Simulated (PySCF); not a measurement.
# Hs⁶³⁺: ionisation energy

Hs⁶³⁺ [Kr] 4d9 (2D) → Hs⁶⁴⁺ [Kr] 4d8 (3F), as a difference of total energies. Calculation: PySCF 2.14, in an even-tempered Gaussian basis (18 s from 10 bohr⁻², ratio 2.5; 14 p from 13 bohr⁻², ratio 2.5; 8 d from 13 bohr⁻², ratio 2.5; 4 f from 62 bohr⁻², ratio 2.7; 3 g from 93 bohr⁻², ratio 2.7); the spin-free X2C one-electron Hamiltonian (Gaussian nucleus). Correlated levels: outer shells: [Ar] 3d10 frozen; virtual orbitals above 40 to 60 times the deepest correlated orbital energy dropped. The calculations carry no spin-orbit coupling.

```json
{"method": "UHF", "ionisation energy (eV)": "4476.5"}
{"method": "LDA", "ionisation energy (eV)": "4478.1"}
{"method": "PBE", "ionisation energy (eV)": "4477.8"}
{"method": "PBE0", "ionisation energy (eV)": "4478.1"}
{"method": "r2SCAN", "ionisation energy (eV)": "4477.7"}
{"method": "MP2 (outer shells)", "ionisation energy (eV)": "4477.1"}
{"method": "SCS-MP2 (outer shells)", "ionisation energy (eV)": "4477.0"}
```

Spin-orbit coupling is strong in these open shells (close to jj coupling). The scalar numbers leave it out and a first-order estimate fails, so it can dominate the gap to the real levels.

Breit and QED terms and the two-electron picture change are absent.

For comparison: 4425 ± 19 eV (theoretical estimate listed by NIST; NIST Atomic Spectra Database, ionization energies).
